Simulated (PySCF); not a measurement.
From computed data to an observable: chemical shift, span and skew from a shielding tensor

B(H)3(HOMe) (CH7BO), SMILES B.OC (of its parts, which are bonded in the computed structure), neutral, multiplicity 1. Atoms are numbered in the order given.

```xyz
10

B     -1.2741    -0.2867    -0.5903
H     -1.6946    -0.7566     0.4529
H     -1.5707     0.8730    -0.7794
H     -1.3701    -1.0152    -1.5554
C      0.7853     0.5164     0.8111
O      0.3738    -0.2186    -0.3719
H      0.3063     0.0932     1.7047
H      0.4357     1.5413     0.6553
H      1.8797     0.4885     0.8851
H      0.6819    -1.1405    -0.3029
```
Charge 0, spin multiplicity 1.

Coordinates come from a PBE-D3(BJ)/def2-TZVP optimisation.

GIAO shieldings from PBE0/pcSseg-1 (PySCF), non-relativistic, no solvent. The symmetric part of the tensor of C5 has the principal values 85.4, 94.3, 183.1 ppm. The same nucleus in TMS has σ = 186.3 ppm at this level (PySCF, at its B3LYP-D3(BJ)/def2-TZVP geometry).

**Question.** Work out the isotropic shielding, the ¹³C shift against TMS, the span and the skew.

**Answer.** 
σ(iso) = (σ11 + σ22 + σ33)/3 = 120.9 ppm. δ = σ(ref) − σ(iso) = 186.3 − (120.9) = 65.4 ppm.
Span Ω = σ33 − σ11 = 97.7 ppm. Skew κ = 3(σ(iso) − σ22)/Ω = 0.82. Tumbling in solution averages the tensor to δ; in a static solid the shielding alone would spread this spin-1/2 line over Ω.
